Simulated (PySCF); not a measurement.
Mo(NH)2(OMe)(SH) (CH6MoN2OS), SMILES C[O][Mo](=[NH])(=[NH])[SH], multiplicity 1.

Geometry: PBE0-D3(BJ)/def2-SVP. The spin state was assumed, not searched. The def2 effective core potentials stand for the cores of Mo; spin–orbit coupling is left out. Other conformers were not sampled.

Two levels are set side by side: TDA-PBE/def2-SVPD (PySCF) and TDA-CAM-B3LYP/def2-SVPD (PySCF). Vertical, same geometry. The lowest singlet is HOMO→LUMO 53 %, HOMO→LUMO+1 40 % with PBE and HOMO→LUMO 42 %, HOMO−1→LUMO 24 %, HOMO−1→LUMO+1 12 %, HOMO→LUMO+1 12 % with the other functional; states are paired by order. Differences are taken from unrounded values.

```
quantity                              TDA-CAM-B3LYP  TDA-PBE  TDA-PBE minus TDA-CAM-B3LYP
------------------------------------  -------------  -------  ---------------------------
lowest singlet excitation (eV)                 4.26     3.82                        -0.44
lowest triplet excitation (TDA) (eV)           3.80     3.40                        -0.40
```

A lower first singlet is the usual sign of a functional without exact exchange. Differences between two approximate levels are no errors against the true value.

Rough cost on one machine, each run with all the roots and properties that it gave: TDA-CAM-B3LYP against TDA-PBE about 5 times.
